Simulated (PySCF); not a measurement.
Ionisation energy of Ra by level of theory

Ra [Rn] 7s2 (1S) → Ra⁺ [Rn] 7s1 (2S), as a difference of total energies. All numbers are calculated (PySCF 2.14, scalar relativity by spin-free X2C-1e, in ANO-RCC-VTZP (9s8p5d3f2g, 97 functions)). Correlated levels: valence and next inner shell: [Xe] 4f14 5d10 frozen. The calculations carry no spin-orbit coupling.

```
                                method  ionisation energy (eV)  error (eV)
                                   UHF                   4.329      -0.949
    MP2 (valence and next inner shell)                   5.096      -0.182
SCS-MP2 (valence and next inner shell)                   5.101      -0.177
   CCSD (valence and next inner shell)                   5.092      -0.186
CCSD(T) (valence and next inner shell)                   5.165      -0.113
```

Reference: 5.278 eV (measured; NIST Atomic Spectra Database, ionization energies).

Errors of the correlated levels include the incompleteness of this basis and the frozen core.
